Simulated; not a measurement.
Calculation: r2SCAN-D4/def2-SVP run with an electronic-structure code. No frequencies were computed at this level; a stability line speaks of the orbitals, not of the geometry.

Input:
```yaml
crystal:
  periodic: [false, false, false]
  atoms:
    - { symbol: Y, position_ang: [-0.540083, 0.484657, -0.595263] }
    - { symbol: Cl, position_ang: [1.803089, 0.723852, -0.161316] }
    - { symbol: Cl, position_ang: [-0.515858, -1.902397, -0.678878] }
    - { symbol: O, position_ang: [-1.098243, 0.865458, 1.228991] }
    - { symbol: H, position_ang: [-0.914073, 1.699312, 1.686825] }
basis:
  gaussian: { orbitals: def2-svp }
hamiltonian:
  xc: r2scan
  dispersion: d4
relax:
  max_steps: 150
```

Output:

```
WARN dft: RAYON_NUM_THREADS=2 ignored (pool sized by the plan → 2); use --threads N
Functional definition: r2SCAN
880 factors; their error is unknown
mean field evaluation 1: about -28138.4794 eV, gradient 6.3e1 eV
mean field evaluation 2: about -28015.5701 eV, gradient 1.9e2 eV
mean field evaluation 4: about -28145.7961 eV, gradient 9.6e0 eV
mean field evaluation 8: about -28146.0168 eV, gradient 3.2e-2 eV
mean field evaluation 16: about -28145.9798 eV, gradient 3.7e-5 eV
mean field -28145.97976880 eV, -1034.3456784732 hartree, gradient 3.7e-5 eV, S^2 0.000000; 0 other end points of the search recorded, 0 dependent functions left out
reference -28145.97979395 eV, -1034.3456793972 hartree; 27, 27 occupied and 59, 59 virtual orbitals, 880 factors
relax step   1: F+E_penalty+E_count = -28146.00862820 eV  Δ(F+E_penalty+E_count) = +0.000e0 eV  max|allowed force component| = 1.026e0 eV/Å  Δτ_max = 0.0000 Å  (29 SCF iters, accepted)
these checks for a lower state are left out or cut short: starts, cluster_reference, orbital_swaps, neighbouring_geometries, increment
880 factors; their error is unknown
mean field -28146.34177608 eV, -1034.3589819951 hartree, gradient 9.6e-6 eV, S^2 0.000000; 0 other end points of the search recorded, 0 dependent functions left out
reference -28146.34180159 eV, -1034.3589829329 hartree; 27, 27 occupied and 59, 59 virtual orbitals, 880 factors
relax step   2: F+E_penalty+E_count = -28146.36986968 eV  Δ(F+E_penalty+E_count) = -3.612e-1 eV  max|allowed force component| = 1.403e0 eV/Å  Δτ_max = 0.1949 Å  (35 SCF iters, accepted)
these checks for a lower state are left out or cut short: starts, cluster_reference, orbital_swaps, neighbouring_geometries, increment
880 factors; their error is unknown
mean field evaluation 32: about -28146.5296 eV, gradient 8.4e-6 eV
mean field -28146.52960779 eV, -1034.3658846834 hartree, gradient 8.4e-6 eV, S^2 0.000000; 0 other end points of the search recorded, 0 dependent functions left out
reference -28146.52963328 eV, -1034.3658856200 hartree; 27, 27 occupied and 59, 59 virtual orbitals, 880 factors
relax step   3: F+E_penalty+E_count = -28146.55678037 eV  Δ(F+E_penalty+E_count) = -1.869e-1 eV  max|allowed force component| = 7.354e-1 eV/Å  Δτ_max = 0.1948 Å  (35 SCF iters, accepted)
these checks for a lower state are left out or cut short: starts, cluster_reference, orbital_swaps, neighbouring_geometries, increment
880 factors; their error is unknown
mean field -28146.59934771 eV, -1034.3684475780 hartree, gradient 2.3e-5 eV, S^2 0.000000; 0 other end points of the search recorded, 0 dependent functions left out
reference -28146.59937312 eV, -1034.3684485117 hartree; 27, 27 occupied and 59, 59 virtual orbitals, 880 factors
relax step   4: F+E_penalty+E_count = -28146.62594848 eV  Δ(F+E_penalty+E_count) = -6.917e-2 eV  max|allowed force component| = 5.763e-1 eV/Å  Δτ_max = 0.1940 Å  (33 SCF iters, accepted)
these checks for a lower state are left out or cut short: starts, cluster_reference, orbital_swaps, neighbouring_geometries, increment
880 factors; their error is unknown
mean field -28146.67241168 eV, -1034.3711326293 hartree, gradient 2.2e-5 eV, S^2 0.000000; 0 other end points of the search recorded, 0 dependent functions left out
reference -28146.67243707 eV, -1034.3711335626 hartree; 27, 27 occupied and 59, 59 virtual orbitals, 880 factors
relax step   5: F+E_penalty+E_count = -28146.69928102 eV  Δ(F+E_penalty+E_count) = -7.333e-2 eV  max|allowed force component| = 3.229e-1 eV/Å  Δτ_max = 0.1997 Å  (32 SCF iters, accepted)
these checks for a lower state are left out or cut short: starts, cluster_reference, orbital_swaps, neighbouring_geometries, increment
880 factors; their error is unknown
mean field -28146.73129499 eV, -1034.3732965512 hartree, gradient 2.1e-5 eV, S^2 0.000000; 0 other end points of the search recorded, 0 dependent functions left out
reference -28146.73132019 eV, -1034.3732974773 hartree; 27, 27 occupied and 59, 59 virtual orbitals, 880 factors
relax step   6: F+E_penalty+E_count = -28146.75806911 eV  Δ(F+E_penalty+E_count) = -5.879e-2 eV  max|allowed force component| = 2.768e-1 eV/Å  Δτ_max = 0.1998 Å  (34 SCF iters, accepted)
these checks for a lower state are left out or cut short: starts, cluster_reference, orbital_swaps, neighbouring_geometries, increment
880 factors; their error is unknown
mean field evaluation 64: about -28146.7648 eV, gradient 2.1e-5 eV
mean field -28146.76476642 eV, -1034.3745266035 hartree, gradient 2.1e-5 eV, S^2 0.000000; 0 other end points of the search recorded, 0 dependent functions left out
reference -28146.76479154 eV, -1034.3745275267 hartree; 27, 27 occupied and 59, 59 virtual orbitals, 880 factors
relax step   7: F+E_penalty+E_count = -28146.79163849 eV  Δ(F+E_penalty+E_count) = -3.357e-2 eV  max|allowed force component| = 4.643e-2 eV/Å  Δτ_max = 0.1945 Å  (34 SCF iters, accepted)
these checks for a lower state are left out or cut short: starts, cluster_reference, orbital_swaps, neighbouring_geometries, increment
880 factors; their error is unknown
mean field -28146.76713312 eV, -1034.3746135782 hartree, gradient 1.1e-5 eV, S^2 0.000000; 0 other end points of the search recorded, 0 dependent functions left out
reference -28146.76715822 eV, -1034.3746145005 hartree; 27, 27 occupied and 59, 59 virtual orbitals, 880 factors
relax step   8: F+E_penalty+E_count = -28146.79399419 eV  Δ(F+E_penalty+E_count) = -2.356e-3 eV  max|allowed force component| = 1.876e-2 eV/Å  Δτ_max = 0.0451 Å  (30 SCF iters, accepted)
these checks for a lower state are left out or cut short: starts, cluster_reference, orbital_swaps, neighbouring_geometries, increment
880 factors; their error is unknown
mean field -28146.76731324 eV, -1034.3746201973 hartree, gradient 2.1e-5 eV, S^2 0.000000; 0 other end points of the search recorded, 0 dependent functions left out
reference -28146.76733832 eV, -1034.3746211193 hartree; 27, 27 occupied and 59, 59 virtual orbitals, 880 factors
relax step   9: F+E_penalty+E_count = -28146.79417422 eV  Δ(F+E_penalty+E_count) = -1.800e-4 eV  max|allowed force component| = 1.648e-3 eV/Å  Δτ_max = 0.0128 Å  (28 SCF iters, accepted)
880 factors; their error is unknown
mean field evaluation 96: about -28146.7673 eV, gradient 3.2e-4 eV
mean field -28146.76731324 eV, -1034.3746201973 hartree, gradient 2.1e-5 eV, S^2 0.000000; 1 other end points of the search recorded, 0 dependent functions left out
reference -28146.76733832 eV, -1034.3746211193 hartree; 27, 27 occupied and 59, 59 virtual orbitals, 880 factors
Total energy: -28146.79419931 eV, -1034.3756082422 hartree
Atom 0 at     0.017471     0.110600    -0.044644 Å, force     0.001074    -0.001610     0.001639 eV/Å
Atom 1 at     2.257691     0.933523    -0.680643 Å, force     0.000522     0.000461    -0.001350 eV/Å
Atom 2 at    -0.900057    -2.004076    -0.932264 Å, force    -0.000588     0.001071    -0.000347 eV/Å
Atom 3 at    -1.062082     1.162421     1.253238 Å, force     0.000304     0.000042     0.001648 eV/Å
Atom 4 at    -1.578191     1.668414     1.884671 Å, force    -0.001313     0.000036    -0.001590 eV/Å
Dipole moment:    -0.386224     0.379674     0.433549 e Å
```

Cost: around 40 core-seconds (rough).
